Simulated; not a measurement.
GeH2Me(NHMe) (C₂H₉GeN), relaxed as a singlet with RKS PBE-D4/def2-SVP, starting from the GFN2-xTB geometry. Force threshold 0.02 eV/Å.

Start:

```xyz
13

C     0.486    1.709    1.400
C    -0.384   -1.368   -1.674
Ge   -0.184   -0.058    0.866
N     0.032   -0.190   -0.936
H    -1.664   -0.226    1.076
H     0.485   -1.172    1.660
H     0.273    1.905    2.446
H     0.013    2.484    0.803
H     1.562    1.778    1.258
H     0.912    0.160   -1.290
H     0.309   -2.213   -1.576
H    -1.356   -1.684   -1.298
H    -0.484   -1.125   -2.734
```

```
step  energy (eV)  largest force component (eV/Å)  SCF passes
   1  -60205.5800                           0.929          18
   2  -60205.6912                           0.395          21
   3  -60205.7018                           0.185          21
   4  -60205.7037                           0.033          20
   5  -60205.7043                           0.062          21
   6  -60205.7043                           0.059          21
   7  -60205.7043                           0.036          21
   8  -60205.7045                           0.014          22
```

Force components are those of the run's own axes.

End:

```csv
atom,x (Å),y (Å),z (Å)
C1,0.468,1.720,1.412
C2,-0.392,-1.361,-1.682
Ge3,-0.168,-0.052,0.863
N4,0.045,-0.164,-0.980
H5,-1.691,-0.234,1.120
H6,0.597,-1.166,1.659
H7,0.305,1.870,2.497
H8,-0.075,2.507,0.855
H9,1.553,1.824,1.209
H10,0.979,0.133,-1.281
H11,0.208,-2.286,-1.485
H12,-1.442,-1.596,-1.404
H13,-0.387,-1.195,-2.782
```

By distances, no bond broke or formed. The bond that changes most is Ge3–H5, from 1.50 to 1.55 Å (atoms count from 1).

No frequencies were taken in this run, so the end may be a saddle point.

Hardware: 2 threads of Intel Xeon Platinum 8259CL on a shared host. Wall time 21 s.
